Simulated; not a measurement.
`F[SiH2]O[SiH3]` + `O[SiH3]` → `[SiH3]O[SiH2]O[SiH3]` + H–F at 400 K and 1 bar (ligand exchange at the Si–F bond).

Computed with an electronic-structure code on PBE0-D4/def2-TZVP structures; ΔE is electronic, products minus reactants. CBS: MP2 limit from def2 TZ/QZ plus the TZ coupled-cluster correction, frozen cores. This one scheme is used for every species. Each species was taken in one conformer, which may not be the lowest.

| species | CCSD(T)/CBS energy (Eh) | H − E (kJ/mol) | S (J/(mol·K)) |
| --- | --- | --- | --- |
| `F[SiH2]O[SiH3]` | -756.28164 | 162.5 | 380.9 |
| `O[SiH3]` | -366.69042 | 120.0 | 276.4 |
| `[SiH3]O[SiH2]O[SiH3]` | -1022.56830 | 246.6 | 468.0 |
| H–F | -100.39570 | 36.5 | 182.2 |

H − E and S are ideal-gas, rigid-rotor, harmonic terms from PBE0-D4/def2-TZVP, for one conformer and one mirror image of each species. 1 Eh = 2625.50 kJ/mol, R = 8.31446 J/(mol·K).

Question: By hand: ΔE, ΔH, ΔS and ΔG.

Answer: ΔE = (-1022.56830) + (-100.39570) − (-756.28164) − (-366.69042) = 0.00806 Eh = 21.2 kJ/mol. Δ(H − E) = 246.6 + 36.5 − 162.5 − 120.0 = 0.6, so ΔH = 21.8 kJ/mol. ΔS = 468.0 + 182.2 − 380.9 − 276.4 = -7.1 J/(mol·K). ΔG = 21.8 − 400 × (-7.1)/1000 = 24.6 kJ/mol.

Question: By hand: the equilibrium constant, and the temperature at which ΔG would vanish if ΔH and ΔS stayed fixed.

Answer: log₁₀ K = −ΔG/(RT ln 10) = -3.2. ΔH and −TΔS have one sign here, so there is no such temperature.

The number of gas molecules stays the same, so ΔS is small and ΔH decides. A doubt of 5 kJ/mol in ΔE shifts log₁₀ K by 0.7 here. Other conformers and mirror images would add mixing entropy, several J/(mol·K) or more a flexible species. Modes under 60 cm⁻¹, often nearly free rotors, make the harmonic entropy too high. These are equilibria of isolated gas molecules and say nothing of rates. Largest T1 diagnostic: 0.012 (customary marks: 0.02 for closed shells, 0.045 for open ones).

ΔS is within the doubt of such terms, so its sign, and with it that verdict, could turn.

Wall-clock times of runs on species here (2 to 13 atoms): PBE0-D4/def2-TZVP relaxation (4 runs), 0.76 to 77 s each; PBE0-D4/def2-TZVP vibrational analysis (4 runs), 1.2 s to 4.2 min each. They ran on 2 to 4 threads of Arm Neoverse V1 (where recorded). Some hosts were shared, and the program was a development build.
